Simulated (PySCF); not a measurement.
**NoH2: from structure and modes to constants**

These are results of PBE0/[No Stuttgart RSC 1997 with ECP60, H def2-TZVP], scalar-relativistic core potentials, density fitting, no spin–orbit coupling, PySCF, not measurements.

The singlet minimum has C2v symmetry. Masses (u): No 259.10102, H 1.00782.

```xyz
3
charge 0 multiplicity 1, angstrom
No   -0.0088    0.0000    0.0000
H     1.1303    0.0000    1.6800
H     1.1303    0.0000   -1.6800
```

Harmonic wavenumbers (cm⁻¹): 509.2 (a1, ×1), 1301.2 (b2, ×1), 1341.6 (a1, ×1).

Question: What is the harmonic zero-point energy?

Answer: Half the sum of all 3 wavenumbers, 3152/2 = 1576 cm⁻¹, which is 18.9 kJ/mol (1 cm⁻¹ = 0.0119627 kJ/mol).

Question: Give the standard entropy (298.15 K, 1 bar) by its translational, rotational, vibrational and spin parts, and Cp.

Answer: Sackur–Tetrode with M = 261.12 u gives 178.3; rotation with symmetry number 2 gives 62.7; vibration 2.9; spin R ln 1 = 0.0. The total is 243.9 J/(mol K), and Cp = 4 R + 6.3 = 39.6 J/(mol K).

This need not be the most stable arrangement of these atoms. With an element this heavy the missing spin–orbit coupling can shift these numbers.

Time and hardware: the PySCF run behind this (3 atoms in its input) took 46 s of wall time on 2 threads of Intel Xeon 6975P-C (Granite Rapids). The host was shared with other jobs, which can slow a run.
